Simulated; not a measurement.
Problem. Coulomb parameter of the 4f shell of the cerium ion Ce2+ in the model configuration [Xe] 4f1 6p1, as a second difference U = [E(n + 0.5) + E(n - 0.5) - 2 E(n)] / (0.5)^2 with all orbitals relaxed. "Bare": the charge of the atom changes with n. "Screened": the 6p shell takes up the change at fixed total charge, which measures U(4f,4f) + U(6p,6p) - 2 U(4f,6p). All-electron calculation, Dirac Kohn-Sham, BLYP, spin-unpolarised, spherical densities, finite nucleus; open shells are shared between the two j in proportion to 2j + 1; Fermi nuclear charge, rms radius 4.8771 fm. Program: a radial shooting solver on a logarithmic mesh with Libxc functionals. Estimate both.

Solution. U(bare) = 16.131 eV, U(screened by 6p) = 7.890 eV.

Time and hardware: 5 timed runs behind this took 0.11 to 0.12 s of wall time each (median 0.11 s), on one thread (processor not recorded).
